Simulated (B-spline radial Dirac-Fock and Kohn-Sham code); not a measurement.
# No⁶⁺: non-radiative channels of the M3 vacancy

System: the No⁶⁺ ion, [Rn] 5f10.

These are calculated numbers from a B-spline atomic structure program; the model is independent-particle rates on relativistic LDA orbitals of the hole state (multipoles up to L = 3, Coulomb Auger matrix elements, transition energies from Dirac-Fock). Kinetic energies are configuration averages from the vacuum level; the two-hole energies are estimated from single-hole states.

```
transition  kinetic energy (eV)  width (meV)  share (%)
   M3-M5N6                159.2         3050       24.8
   M3-M5N7                182.4         3680       30.0
   M3-M4O3                253.6          155        1.3
   M3-M5O1                336.8          363        3.0
   M3-M5O2                425.9          406        3.3
   M3-M5O3                539.3          355        2.9
   M3-M5O4                672.7          124        1.0
   M3-M5O5                690.4          190        1.5
   M3-M5P1                788.9         78.6        0.6
   M3-M5P2                821.7         78.3        0.6
   M3-M5O6                841.6          184        1.5
   M3-M5O7                844.8          209        1.7
   M3-N1N3               1990.2         94.2        0.8
   M3-N2N3               2193.2          124        1.0
   M3-N3N3               2616.4          147        1.2
   M3-N1N7               2831.1         75.9        0.6
   M3-N3N4               2941.1          225        1.8
   M3-N3N5               3018.9          286        2.3
   M3-N2N7               3038.4         79.5        0.6
   M3-N3N6               3443.0          227        1.8
   M3-N3N7               3464.4          257        2.1
   M3-N4N7               3787.4         74.6        0.6
   M3-N6N7               4289.3          276        2.3
   M3-N7N7               4310.8          110        0.9
```

Coster-Kronig rates are the weakest part of this model and often come out 1.5 to 2.5 times too large. The listed channels hold 88 % of the non-radiative rate. Summed by principal shells, of 12.3 eV in all: MMN 54.8 %, MNN 18.5 %, MMO 18.0 %, MNO 5.4 %, MMP 2.2 %, MNP 0.5 %.
